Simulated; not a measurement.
**Match the barriers**

Saddle point of C2H7ClZn, singlet (C₂H₆Zn ([CH3][Zn][CH3]) + HCl → CH₃ClZn ([CH3][Zn][Cl]) + CH₄; bonds formed: Zn1–Cl5, C2–H4; bonds broken: Zn1–C2, H4–Cl5), PBE0-D4/def2-TZVP structure:

Zn1  (-0.187, -0.167, -0.084)
C2  (1.343, 1.071, 0.529)
C3  (-1.021, -1.700, -0.921)
H4  (-0.126, 1.465, 0.868)
Cl5  (-1.588, 1.676, 1.098)
H6  (1.832, 1.270, -0.430)
H7  (1.386, 2.015, 1.084)
H8  (1.949, 0.364, 1.103)
H9  (-1.721, -1.365, -1.689)
H10  (-0.286, -2.362, -1.382)
H11  (-1.582, -2.267, -0.175)
(Å)

Program: an electronic-structure code. Basis: def2-TZVPP, with def2-QZVPP for the basis limit. Cores are frozen in the correlated methods. The 3s and 3p shells of Cu and Zn are frozen; filled d shells are correlated. Extrapolation: Hartree–Fock as exp(−7.88 √X), correlation as X^−2.97. Four methods, as single points on the PBE0-D4 structures, gave these electronic barriers from the start structure: 0.267, 0.336, 0.551, 0.835 eV.

**Question.** The methods were, in alphabetical order, BHLYP-D4, HF, PBE-D4, PBE0-D4. Which gave which? (A judgement: the text doesn't fix the answer.)

**Answer.** Computed: PBE-D4 0.267; PBE0-D4 0.336; BHLYP-D4 0.551; HF 0.835 eV. For comparison, CCSD(T) at an estimated basis limit (MP2 extrapolated from triple and quadruple zeta, plus CCSD(T) − MP2 in triple zeta) gives 0.493 eV.

T1 diagnostic: at most 0.013. The end structure is not quite a true minimum (one mode of 30i cm⁻¹).

Hydrogen chloride, the by-product of chloride precursors, can attack films and sites by steps of this kind.

Labels in which every atom is bracketed show which atoms are joined, not bond orders.

For scale, one of the runs: CCSD(T)/def2-TZVPP, 266 basis functions, launched by `dft run in.yaml --threads 8 --pin off --events-out ev --progress --plain --max-ram 19148MiB`. Time: 2.2 min of wall clock on 8 CPU threads of an Arm Neoverse V1; the host was shared. Peak host memory: 6.5 GiB.
